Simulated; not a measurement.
Values are calculated unless marked as measured or tabulated.
Species: neutral zirconium. Configuration: [Kr] 4d2 5s2.

Level of theory: Dirac Kohn-Sham, LDA (Slater exchange, VWN5 correlation), spin-unpolarised, spherical densities, point nucleus; open shells fill j = l - 1/2 first (a radial shooting solver on a logarithmic mesh with Libxc functionals).

Energy parts (Ry):
| part | energy |
|---|---|
| total | -7190.08669 |
| kinetic | 7428.17517 |
| electron-nucleus | -17360.32441 |
| Hartree | 2962.27782 |
| exchange-correlation | -220.21526 |

Orbitals (lengths in bohr, moments of r in powers of bohr; <r^-3> diverges for s and p1/2):
orbital	occ.	eigenvalue (Ry)	<r>	<1/r>	<r^-3>	<r^4>	small-component weight
1s1/2	2	-1307.625	0.03711	41.21	-	8.905e-06	2.12e-02
2s1/2	2	-181.1869	0.1625	9.329	-	0.001679	4.30e-03
2p1/2	2	-165.9832	0.1387	9.310	-	0.001124	4.31e-03
2p3/2	4	-159.6840	0.1431	8.908	2032	0.001245	4.18e-03
3s1/2	2	-29.64408	0.4592	3.156	-	0.09138	1.12e-03
3p1/2	2	-23.98169	0.4555	3.054	-	0.09677	1.06e-03
3p3/2	4	-22.97728	0.4661	2.956	327.8	0.1057	1.03e-03
3d3/2	4	-12.95355	0.4508	2.755	46.48	0.1201	9.16e-04
3d5/2	6	-12.76990	0.4543	2.730	44.51	0.1237	9.06e-04
4s1/2	2	-4.00061	1.212	1.124	-	4.264	2.38e-04
4p1/2	2	-2.47439	1.348	0.9996	-	7.062	1.95e-04
4p3/2	4	-2.34180	1.380	0.9721	43.33	7.778	1.87e-04
5s1/2	2	-0.33616	3.699	0.3469	-	392.9	2.85e-05
4d3/2	2	-0.27770	2.284	0.6004	2.499	97.09	7.80e-05
4d5/2	0	-0.26820	2.313	0.5930	2.364	102.7	7.63e-05
5p1/2	0	-0.11837	4.993	0.2548	-	1444	1.53e-05
5p3/2	0	-0.11067	5.121	0.2481	2.514	1599	1.45e-05
6s1/2	0	-0.00486	14.89	0.09190	-	199200	2.41e-06

The highest occupied level is 4d3/2 at -3.778 eV. For comparison, the ionisation energy in NIST's Atomic Spectra Database is 6.634 eV (measured). In exact Kohn-Sham theory the highest level is minus the ionisation energy, but local and semilocal functionals leave it too shallow, through self-interaction and a potential that decays too fast; potentials with the right tail come closer.

Beside tabulated values, note that spin-unpolarised runs miss the spin-polarisation part of the exchange energy of open shells.

The run behind this took 0.2 s of wall time on one thread (processor not recorded).
